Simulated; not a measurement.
Computed order of ionisation of plutonium. At each step one electron was removed from each of the four highest sub-shells of the ion before, moves of one valence electron (up to charge 6) and mostly the configuration listed by NIST too were tried, and the lowest configuration was kept. Method: scalar-relativistic Kohn-Sham, r2SCAN, spin-polarised, spherical densities, finite nucleus; meta-GGA in the generalised Kohn-Sham scheme; Fermi nuclear charge, rms radius of each element as measured or else 0.836 A^(1/3) + 0.57 fm; computed with a radial shooting solver on a logarithmic mesh with Libxc functionals. Open shells are filled with parallel spins first.

species  lowest configuration found                  NIST configuration  margin to the next tried (eV)  IE (eV)  NIST IE (eV)       kind
Pu                     [Rn] 5f6 7s2                                same                          1.307    5.432         6.026       exp.
Pu+                    [Rn] 5f6 7s1                                same                          3.050   11.776          11.5  semi-emp.
Pu2+                       [Rn] 5f6                                same                          3.436   22.818          21.1  semi-emp.
Pu3+                       [Rn] 5f5                                same                          7.757   36.789          35.0  semi-emp.
Pu4+                       [Rn] 5f4                                same                         11.727   52.044            49     theory
Pu5+                       [Rn] 5f3                                same                         14.276   68.374            80     theory
Pu6+                       [Rn] 5f2  [Hg] 5f3 6p5 lies 12.522 eV higher                         12.522   85.641            95     theory
Pu7+                       [Rn] 5f1              differs (not computed)                         10.551   103.74           109     theory
Pu8+                           [Rn]              differs (not computed)                          8.403   128.71           124     theory
Pu9+                       [Hg] 6p5              differs (not computed)                         35.254   142.65           139     theory
Pu10+                      [Hg] 6p4              differs (not computed)                         36.269   156.31           159     theory
Pu11+                      [Hg] 6p3              differs (not computed)                         37.481   176.54           179     theory
Pu12+                      [Hg] 6p2                                same                         31.914   191.44           200     theory
Pu13+                      [Hg] 6p1                                same                         34.423   205.96           219     theory

Reference values: NIST Atomic Spectra Database (exp. = measured, semi-emp. = semi-empirical, theory = theoretical value adopted there). Open shells are spherical and high-spin; term and fine-structure splittings are not resolved. Spin-orbit splitting is averaged out at the scalar-relativistic level. Tried without a valid solution: [Rn] 5f7 7s1.

Beside tabulated values, note that scalar-relativistic runs lack spin-orbit coupling.

Timing: 15 timed runs behind this took 0.21 to 3 s of wall time each (median 0.24 s), on one thread (processor not recorded).
